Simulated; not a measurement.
Values are calculated unless marked as measured or tabulated.
Question: Pu21+, 73 electrons, occupied as [Xe] 4f14 5d5 (the NIST ground configuration). Code: a radial shooting solver on a logarithmic mesh with Libxc functionals. Model: non-relativistic Kohn-Sham, LB94 model potential, spin-polarised, spherical densities, point nucleus; open shells are filled with parallel spins first (spin-orbit coupling, left out, can overturn this in heavy ions); relativity is left out, which matters for an element this heavy. Some entries of the table are withheld. Estimate them.

| orbital | occ. | eigenvalue (eV) | <r^2> (bohr^2) |
|---|---|---|---|
| 1s down | 1 | -105769.1 | 0.0003450 |
| 1s up | 1 | -105769.0 | 0.0003450 |
| 2s up | 1 | -18839.89 | 0.005286 |
| 2s down | 1 | -18839.12 | 0.005286 |
| 2p up | 3 | -18265.23 | 0.003877 |
| 2p down | 3 | -18264.82 | 0.003876 |
| 3s up | 1 | -5143.524 | 0.03169 |
| 3s down | 1 | -5143.261 | 0.03168 |
| 3p up | 3 | -4859.279 | 0.02886 |
| 3p down | 3 | -4858.843 | 0.02886 |
| 3d up | 5 | -4326.759 | 0.02177 |
| 3d down | 5 | -4325.819 | 0.02178 |
| 4s up | 1 | -1659.742 | 0.1408 |
| 4s down | 1 | -1659.198 | 0.1411 |
| 4p up | 3 | -1526.886 | 0.1408 |
| 4p down | 3 | -1526.309 | 0.1410 |
| 4d up | 5 | -1278.739 | 0.1383 |
| 4d down | 5 | -1278.128 | 0.1386 |
| 4f up | 7 | (1) | 0.1266 |
| 4f down | 7 | (2) | 0.1268 |
| 5s up | 1 | -697.2479 | 0.5402 |
| 5s down | 1 | -695.2075 | 0.5363 |
| 5p up | 3 | -642.4350 | 0.5723 |
| 5p down | 3 | -640.1450 | 0.5681 |
| 5d up | 5 | -544.0802 | 0.6470 |
| 5d down | 0 | -541.4003 | 0.6422 |

Answer: 
(1) 4f up eigenvalue (eV): -934.6889
(2) 4f down eigenvalue (eV): -934.2193

Time and hardware: the run behind this took 0.44 s of wall time on one thread (processor not recorded).
